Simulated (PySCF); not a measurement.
**19F chemical shifts**

Calculated, not measured (PySCF 2.14): geometry: GFN2-xTB, shielding tensors at PBE0/pcSseg-1 (GIAO). Non-relativistic Hamiltonian, in vacuum, one conformer, fast rotation and ring inversion assumed for equivalent nuclei.

Shieldings were converted by a linear fit to measured shifts: 19F: δ = 146.13 − 0.903σ +14.6 on sp3 carbon (rms 6.0 ppm, 223 shifts, 7.0 ppm with the 5 outliers that the fit left out vs CFCl3, solution or neat liquid). Occasional misses reach two or three times the rms, and more in compound classes unlike the fitted ones.

Q: Give the 19F shifts of `CC(C)=C(C)C(=O)F`, `FC(F)(F)c1coccc1=S`, `CC1=C[C@H](F)COC1`, `FCC[C@@H]1C=CCO1`.

A: 
```
          compound                   environment  δ (ppm)
  CC(C)=C(C)C(=O)F          fluorine bonded to C     24.4
FC(F)(F)c1coccc1=S  fluorine of a CF3 group (×3)    -70.4
 CC1=C[C@H](F)COC1     fluorine on an sp3 carbon   -199.3
  FCC[C@@H]1C=CCO1     fluorine on an sp3 carbon   -221.3
```

Q: Order these by 19F shift, lowest first.
A. FC[C@@H]1CC[C@@H]2O[C@H]12
B. C[C@@H]1C=C(F)[C@@H](C)O1
C. FCc1ccon1
D. O=C(F)c1ccccc1C(=O)F
E. FC(F)(F)c1cccpc1Cl
F. O=C(F)c1cccc(C(=O)F)c1

A: C (-236.4 ppm, fluorine on an sp3 carbon), A (-215.3 ppm, fluorine on an sp3 carbon), B (-137.1 ppm, vinylic fluorine), E (-65.2 ppm, fluorine of a CF3 group), F (8.3 ppm, fluorine bonded to C), D (41.8 ppm, fluorine bonded to C).

Time and hardware: 10 timed runs behind this (PBE0/pcSseg-1 NMR shielding; inputs of 11 to 17 atoms) took 15 s to 3.2 min of wall time each (median 32 s), on one thread of various AMD EPYC, Arm Neoverse and Intel Xeon processors (where recorded). Some hosts were shared with other jobs.
